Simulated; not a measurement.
Geometry optimisation of Si(vinyl)(OAc)3 (C8H12O6Si).

```yaml
crystal:
  periodic: [false, false, false]
  atoms:
    - {symbol: Si, position_ang: [0.455190, -0.050550, 0.438660]}
    - {symbol: C, position_ang: [0.523360, -0.579120, 2.236870]}
    - {symbol: C, position_ang: [-0.485780, -1.121540, 2.905510]}
    - {symbol: H, position_ang: [1.454110, -0.391490, 2.756290]}
    - {symbol: H, position_ang: [-1.438510, -1.307060, 2.436080]}
    - {symbol: H, position_ang: [-0.398310, -1.391960, 3.946160]}
    - {symbol: O, position_ang: [1.858590, 0.490470, -0.220690]}
    - {symbol: C, position_ang: [2.805240, 1.232430, 0.365260]}
    - {symbol: C, position_ang: [3.909130, 1.576900, -0.590970]}
    - {symbol: O, position_ang: [2.755390, 1.557690, 1.516370]}
    - {symbol: H, position_ang: [4.663300, 2.174730, -0.088720]}
    - {symbol: H, position_ang: [3.493550, 2.125460, -1.432840]}
    - {symbol: H, position_ang: [4.349740, 0.659180, -0.973350]}
    - {symbol: O, position_ang: [-0.622310, 1.153810, 0.095160]}
    - {symbol: C, position_ang: [-1.941240, 0.937300, -0.008170]}
    - {symbol: C, position_ang: [-2.631190, 2.020110, -0.773460]}
    - {symbol: O, position_ang: [-2.466360, -0.035120, 0.459840]}
    - {symbol: H, position_ang: [-3.701180, 1.985570, -0.593090]}
    - {symbol: H, position_ang: [-2.436280, 1.837940, -1.829780]}
    - {symbol: H, position_ang: [-2.218530, 2.988770, -0.507310]}
    - {symbol: O, position_ang: [0.070880, -1.390650, -0.437320]}
    - {symbol: C, position_ang: [-0.808880, -1.490100, -1.446570]}
    - {symbol: C, position_ang: [-1.411440, -2.859820, -1.521450]}
    - {symbol: O, position_ang: [-1.072740, -0.574880, -2.172980]}
    - {symbol: H, position_ang: [-1.861000, -3.020030, -2.496660]}
    - {symbol: H, position_ang: [-2.184550, -2.914220, -0.756110]}
    - {symbol: H, position_ang: [-0.660180, -3.613830, -1.306690]}
basis:
  gaussian: {orbitals: def2-SVP}
hamiltonian: {xc: pbe, dispersion: d4}
scf: {lower_state_search: "off"}
output: {orbitals: {seedname: orbitals}}
relax: {f_tol: 0.03, max_steps: 70}
```

```sh
$ dft run in.yaml --threads 4 --pin off --events-out ev --progress --plain --max-ram 6963MiB
```

It prints (some lines left out):

```
Functional definition: PBE
mean field -28609.96025193 eV, -1051.3966467308 hartree, gradient 7.5e-6 eV, S^2 0.000000; 0 other end points of the search recorded, 0 dependent functions left out
relax step   1: F+E_penalty+E_count = -28610.80409087 eV  Δ(F+E_penalty+E_count) = +0.000e0 eV  max|allowed force component| = 2.034e0 eV/Å  Δτ_max = 0.0000 Å  (24 SCF iters, accepted)
mean field -28610.27358945 eV, -1051.4081616724 hartree, gradient 2.0e-6 eV, S^2 0.000000; 0 other end points of the search recorded, 0 dependent functions left out
relax step   2: F+E_penalty+E_count = -28611.10415389 eV  Δ(F+E_penalty+E_count) = -3.001e-1 eV  max|allowed force component| = 1.201e0 eV/Å  Δτ_max = 0.1057 Å  (22 SCF iters, accepted)
mean field -28610.32209710 eV, -1051.4099442955 hartree, gradient 1.9e-6 eV, S^2 0.000000; 0 other end points of the search recorded, 0 dependent functions left out
relax step   3: F+E_penalty+E_count = -28611.14391215 eV  Δ(F+E_penalty+E_count) = -3.976e-2 eV  max|allowed force component| = 3.897e-1 eV/Å  Δτ_max = 0.0936 Å  (21 SCF iters, accepted)
mean field -28610.34148362 eV, -1051.4106567371 hartree, gradient 1.4e-6 eV, S^2 0.000000; 0 other end points of the search recorded, 0 dependent functions left out
relax step   4: F+E_penalty+E_count = -28611.16401111 eV  Δ(F+E_penalty+E_count) = -2.010e-2 eV  max|allowed force component| = 3.433e-1 eV/Å  Δτ_max = 0.2000 Å  (20 SCF iters, accepted)
mean field -28610.36539417 eV, -1051.4115354334 hartree, gradient 1.5e-6 eV, S^2 0.000000; 0 other end points of the search recorded, 0 dependent functions left out
relax step   5: F+E_penalty+E_count = -28611.18688292 eV  Δ(F+E_penalty+E_count) = -2.287e-2 eV  max|allowed force component| = 1.208e-1 eV/Å  Δτ_max = 0.0950 Å  (22 SCF iters, accepted)
mean field -28610.36625594 eV, -1051.4115671030 hartree, gradient 2.7e-6 eV, S^2 0.000000; 0 other end points of the search recorded, 0 dependent functions left out
relax step   6: F+E_penalty+E_count = -28611.19025751 eV  Δ(F+E_penalty+E_count) = -3.375e-3 eV  max|allowed force component| = 3.549e-1 eV/Å  Δτ_max = 0.1667 Å  (20 SCF iters, accepted)
mean field -28610.38831304 eV, -1051.4123776867 hartree, gradient 1.4e-6 eV, S^2 0.000000; 0 other end points of the search recorded, 0 dependent functions left out
relax step   7: F+E_penalty+E_count = -28611.21112426 eV  Δ(F+E_penalty+E_count) = -2.087e-2 eV  max|allowed force component| = 2.266e-1 eV/Å  Δτ_max = 0.2000 Å  (28 SCF iters, accepted)
mean field -28610.39865700 eV, -1051.4127578200 hartree, gradient 1.0e-6 eV, S^2 0.000000; 0 other end points of the search recorded, 0 dependent functions left out
relax step   8: F+E_penalty+E_count = -28611.22019866 eV  Δ(F+E_penalty+E_count) = -9.074e-3 eV  max|allowed force component| = 1.993e-1 eV/Å  Δτ_max = 0.0671 Å  (22 SCF iters, accepted)
mean field -28610.40407622 eV, -1051.4129569726 hartree, gradient 2.3e-6 eV, S^2 0.000000; 0 other end points of the search recorded, 0 dependent functions left out
relax step   9: F+E_penalty+E_count = -28611.22392932 eV  Δ(F+E_penalty+E_count) = -3.731e-3 eV  max|allowed force component| = 3.208e-1 eV/Å  Δτ_max = 0.1360 Å  (20 SCF iters, accepted)
mean field -28610.40750412 eV, -1051.4130829455 hartree, gradient 1.5e-6 eV, S^2 0.000000; 0 other end points of the search recorded, 0 dependent functions left out
relax step  10: F+E_penalty+E_count = -28611.22782464 eV  Δ(F+E_penalty+E_count) = -3.895e-3 eV  max|allowed force component| = 2.253e-1 eV/Å  Δτ_max = 0.0545 Å  (22 SCF iters, accepted)
mean field -28610.40916232 eV, -1051.4131438832 hartree, gradient 1.7e-6 eV, S^2 0.000000; 0 other end points of the search recorded, 0 dependent functions left out
relax step  11: F+E_penalty+E_count = -28611.23007369 eV  Δ(F+E_penalty+E_count) = -2.249e-3 eV  max|allowed force component| = 6.580e-2 eV/Å  Δτ_max = 0.0369 Å  (23 SCF iters, accepted)
mean field -28610.41159669 eV, -1051.4132333449 hartree, gradient 1.4e-6 eV, S^2 0.000000; 0 other end points of the search recorded, 0 dependent functions left out
relax step  12: F+E_penalty+E_count = -28611.23099706 eV  Δ(F+E_penalty+E_count) = -9.234e-4 eV  max|allowed force component| = 1.532e-1 eV/Å  Δτ_max = 0.0783 Å  (22 SCF iters, accepted)
mean field -28610.41286897 eV, -1051.4132801004 hartree, gradient 1.6e-6 eV, S^2 0.000000; 0 other end points of the search recorded, 0 dependent functions left out
relax step  13: F+E_penalty+E_count = -28611.23262216 eV  Δ(F+E_penalty+E_count) = -1.625e-3 eV  max|allowed force component| = 7.991e-2 eV/Å  Δτ_max = 0.0290 Å  (23 SCF iters, accepted)
mean field -28610.41422033 eV, -1051.4133297620 hartree, gradient 1.7e-6 eV, S^2 0.000000; 0 other end points of the search recorded, 0 dependent functions left out
relax step  14: F+E_penalty+E_count = -28611.23370225 eV  Δ(F+E_penalty+E_count) = -1.080e-3 eV  max|allowed force component| = 5.095e-2 eV/Å  Δτ_max = 0.0589 Å  (22 SCF iters, accepted)
mean field -28610.41526907 eV, -1051.4133683023 hartree, gradient 1.7e-6 eV, S^2 0.000000; 0 other end points of the search recorded, 0 dependent functions left out
relax step  15: F+E_penalty+E_count = -28611.23435559 eV  Δ(F+E_penalty+E_count) = -6.533e-4 eV  max|allowed force component| = 4.990e-2 eV/Å  Δτ_max = 0.0440 Å  (23 SCF iters, accepted)
mean field -28610.41747253 eV, -1051.4134492780 hartree, gradient 1.4e-6 eV, S^2 0.000000; 0 other end points of the search recorded, 0 dependent functions left out
relax step  16: F+E_penalty+E_count = -28611.23485621 eV  Δ(F+E_penalty+E_count) = -5.006e-4 eV  max|allowed force component| = 1.815e-1 eV/Å  Δτ_max = 0.1750 Å  (20 SCF iters, accepted)
mean field -28610.41730556 eV, -1051.4134431418 hartree, gradient 1.5e-6 eV, S^2 0.000000; 0 other end points of the search recorded, 0 dependent functions left out
relax step  17: F+E_penalty+E_count = -28611.23490423 eV  Δ(F+E_penalty+E_count) = -4.801e-5 eV  max|allowed force component| = 1.496e-1 eV/Å  Δτ_max = 0.0173 Å  (22 SCF iters, accepted)
mean field -28610.41544173 eV, -1051.4133746475 hartree, gradient 1.9e-6 eV, S^2 0.000000; 0 other end points of the search recorded, 0 dependent functions left out
relax step  18: F+E_penalty+E_count = -28611.23487624 eV  Δ(F+E_penalty+E_count) = +2.799e-5 eV  max|allowed force component| = 1.297e-1 eV/Å  Δτ_max = 0.1024 Å  (21 SCF iters, rejected (line search))
mean field -28610.42024096 eV, -1051.4135510160 hartree, gradient 1.5e-6 eV, S^2 0.000000; 0 other end points of the search recorded, 0 dependent functions left out
relax step  19: F+E_penalty+E_count = -28611.23830541 eV  Δ(F+E_penalty+E_count) = -3.401e-3 eV  max|allowed force component| = 4.491e-2 eV/Å  Δτ_max = 0.0501 Å  (23 SCF iters, accepted)
mean field -28610.42207637 eV, -1051.4136184659 hartree, gradient 1.4e-6 eV, S^2 0.000000; 0 other end points of the search recorded, 0 dependent functions left out
[...]
mean field -28610.42579019 eV, -1051.4137549463 hartree, gradient 1.4e-6 eV, S^2 0.000000; 0 other end points of the search recorded, 0 dependent functions left out
relax step  25: F+E_penalty+E_count = -28611.24146199 eV  Δ(F+E_penalty+E_count) = +7.887e-4 eV  max|allowed force component| = 2.310e-1 eV/Å  Δτ_max = 0.0976 Å  (22 SCF iters, rejected (line search))
mean field -28610.42715949 eV, -1051.4138052673 hartree, gradient 1.5e-6 eV, S^2 0.000000; 0 other end points of the search recorded, 0 dependent functions left out
relax step  26: F+E_penalty+E_count = -28611.24292087 eV  Δ(F+E_penalty+E_count) = -6.701e-4 eV  max|allowed force component| = 2.936e-2 eV/Å  Δτ_max = 0.0468 Å  (22 SCF iters, accepted)
mean field -28610.42795779 eV, -1051.4138346043 hartree, gradient 1.6e-6 eV, S^2 0.000000; 0 other end points of the search recorded, 0 dependent functions left out
relax step  27: F+E_penalty+E_count = -28611.24339731 eV  Δ(F+E_penalty+E_count) = -4.764e-4 eV  max|allowed force component| = 2.175e-2 eV/Å  Δτ_max = 0.0487 Å  (23 SCF iters, accepted)
mean field -28610.42922188 eV, -1051.4138810587 hartree, gradient 1.3e-6 eV, S^2 0.000000; 0 other end points of the search recorded, 0 dependent functions left out
relax step  28: F+E_penalty+E_count = -28611.24409847 eV  Δ(F+E_penalty+E_count) = -7.012e-4 eV  max|allowed force component| = 7.474e-2 eV/Å  Δτ_max = 0.0733 Å  (22 SCF iters, accepted)
mean field -28610.42975753 eV, -1051.4139007435 hartree, gradient 1.6e-6 eV, S^2 0.000000; 0 other end points of the search recorded, 0 dependent functions left out
relax step  29: F+E_penalty+E_count = -28611.24439922 eV  Δ(F+E_penalty+E_count) = -3.007e-4 eV  max|allowed force component| = 7.703e-2 eV/Å  Δτ_max = 0.0379 Å  (23 SCF iters, accepted)
mean field -28610.43056665 eV, -1051.4139304781 hartree, gradient 1.2e-6 eV, S^2 0.000000; 0 other end points of the search recorded, 0 dependent functions left out
relax step  30: F+E_penalty+E_count = -28611.24487798 eV  Δ(F+E_penalty+E_count) = -4.788e-4 eV  max|allowed force component| = 7.386e-2 eV/Å  Δτ_max = 0.0572 Å  (22 SCF iters, accepted)
mean field -28610.43098541 eV, -1051.4139458673 hartree, gradient 1.4e-6 eV, S^2 0.000000; 0 other end points of the search recorded, 0 dependent functions left out
relax step  31: F+E_penalty+E_count = -28611.24479451 eV  Δ(F+E_penalty+E_count) = +8.348e-5 eV  max|allowed force component| = 7.558e-2 eV/Å  Δτ_max = 0.0848 Å  (22 SCF iters, rejected (line search))
mean field -28610.43120127 eV, -1051.4139538000 hartree, gradient 1.7e-6 eV, S^2 0.000000; 0 other end points of the search recorded, 0 dependent functions left out
relax step  32: F+E_penalty+E_count = -28611.24531157 eV  Δ(F+E_penalty+E_count) = -4.336e-4 eV  max|allowed force component| = 4.468e-2 eV/Å  Δτ_max = 0.0415 Å  (23 SCF iters, accepted)
mean field -28610.43079664 eV, -1051.4139389298 hartree, gradient 1.4e-6 eV, S^2 0.000000; 0 other end points of the search recorded, 0 dependent functions left out
relax step  33: F+E_penalty+E_count = -28611.24453049 eV  Δ(F+E_penalty+E_count) = +7.811e-4 eV  max|allowed force component| = 1.412e-1 eV/Å  Δτ_max = 0.0768 Å  (22 SCF iters, rejected (line search))
mean field -28610.43156799 eV, -1051.4139672766 hartree, gradient 1.7e-6 eV, S^2 0.000000; 0 other end points of the search recorded, 0 dependent functions left out
relax step  34: F+E_penalty+E_count = -28611.24557206 eV  Δ(F+E_penalty+E_count) = -2.605e-4 eV  max|allowed force component| = 2.028e-2 eV/Å  Δτ_max = 0.0375 Å  (23 SCF iters, accepted)
mean field -28610.43186352 eV, -1051.4139781373 hartree, gradient 1.7e-6 eV, S^2 0.000000; 0 other end points of the search recorded, 0 dependent functions left out
relax step  35: F+E_penalty+E_count = -28611.24569299 eV  Δ(F+E_penalty+E_count) = -1.209e-4 eV  max|allowed force component| = 3.558e-2 eV/Å  Δτ_max = 0.0444 Å  (23 SCF iters, accepted)
mean field -28610.43188944 eV, -1051.4139790898 hartree, gradient 1.4e-6 eV, S^2 0.000000; 0 other end points of the search recorded, 0 dependent functions left out
relax step  36: F+E_penalty+E_count = -28611.24571609 eV  Δ(F+E_penalty+E_count) = -2.310e-5 eV  max|allowed force component| = 3.171e-2 eV/Å  Δτ_max = 0.0130 Å  (15 SCF iters, accepted)
mean field -28610.43186777 eV, -1051.4139782932 hartree, gradient 2.3e-6 eV, S^2 0.000000; 0 other end points of the search recorded, 0 dependent functions left out
relax step  37: F+E_penalty+E_count = -28611.24573392 eV  Δ(F+E_penalty+E_count) = -1.783e-5 eV  max|allowed force component| = 1.897e-2 eV/Å  Δτ_max = 0.0045 Å  (14 SCF iters, accepted)
Total energy: -28611.24579366 eV, -1051.4438895180 hartree
Atom 0 at     0.290514    -0.066261     0.494247 Å, force     0.003979    -0.001709    -0.000394 eV/Å
Atom 1 at     0.355100    -0.322503     2.319962 Å, force    -0.006517    -0.015223     0.005358 eV/Å
Atom 2 at    -0.125597    -1.434098     2.912238 Å, force     0.006964     0.018969    -0.001307 eV/Å
Atom 3 at     0.801536     0.483963     2.926586 Å, force    -0.000869     0.001676     0.001028 eV/Å
Atom 4 at    -0.579238    -2.250008     2.325646 Å, force    -0.001459    -0.001088    -0.002621 eV/Å
Atom 5 at    -0.088159    -1.570264     4.006781 Å, force     0.000346    -0.003488    -0.000688 eV/Å
Atom 6 at     1.817929     0.203485    -0.230559 Å, force    -0.000998     0.001799     0.001396 eV/Å
Atom 7 at     2.571205     1.250436     0.208491 Å, force     0.000447    -0.002669    -0.002794 eV/Å
Atom 8 at     3.851433     1.392290    -0.570982 Å, force    -0.000736     0.000633     0.000864 eV/Å
Atom 9 at     2.213538     1.965852     1.126683 Å, force    -0.000564     0.000269     0.001150 eV/Å
Atom 10 at     4.449350     2.227202    -0.167532 Å, force     0.000044    -0.000032    -0.000045 eV/Å
Atom 11 at     3.616079     1.571991    -1.639172 Å, force    -0.000149    -0.000017    -0.000348 eV/Å
Atom 12 at     4.427488     0.446807    -0.525591 Å, force     0.000366    -0.000207    -0.000215 eV/Å
Atom 13 at    -0.626755     1.277127    -0.014842 Å, force     0.000793    -0.000326     0.000681 eV/Å
Atom 14 at    -1.988831     1.204646    -0.006037 Å, force    -0.004222    -0.001097    -0.000590 eV/Å
Atom 15 at    -2.616048     2.414476    -0.642545 Å, force     0.000546    -0.000504     0.000365 eV/Å
Atom 16 at    -2.583530     0.245769     0.450158 Å, force     0.002071     0.001531    -0.000620 eV/Å
Atom 17 at    -3.710653     2.391254    -0.505256 Å, force     0.000611    -0.000097    -0.000109 eV/Å
Atom 18 at    -2.372878     2.404208    -1.724742 Å, force     0.000070    -0.000733     0.000556 eV/Å
Atom 19 at    -2.184317     3.342649    -0.220664 Å, force    -0.000196    -0.000218    -0.000401 eV/Å
Atom 20 at    -0.220432    -1.536010    -0.183711 Å, force     0.000107     0.002909    -0.002945 eV/Å
Atom 21 at    -0.774173    -1.662467    -1.429362 Å, force    -0.000486    -0.003364     0.000930 eV/Å
Atom 22 at    -1.318802    -3.049924    -1.645084 Å, force     0.000405     0.001330     0.000492 eV/Å
Atom 23 at    -0.819022    -0.748354    -2.225605 Å, force     0.000135     0.001007     0.000042 eV/Å
Atom 24 at    -1.643560    -3.170143    -2.692786 Å, force    -0.000169    -0.000128    -0.000147 eV/Å
Atom 25 at    -2.182866    -3.201188    -0.966222 Å, force    -0.000200     0.000593     0.000048 eV/Å
Atom 26 at    -0.559311    -3.810943    -1.380059 Å, force    -0.000318     0.000182     0.000314 eV/Å
Dipole moment:     0.204258    -0.233021    -0.023119 e Å
Checks for a lower state left out: stability, starts, cluster_reference, orbital_swaps, neighbouring_geometries, increment
```

Run time 2.4 min (4 threads of Arm Neoverse V2 on a shared host), peak host memory 0.55 GiB.
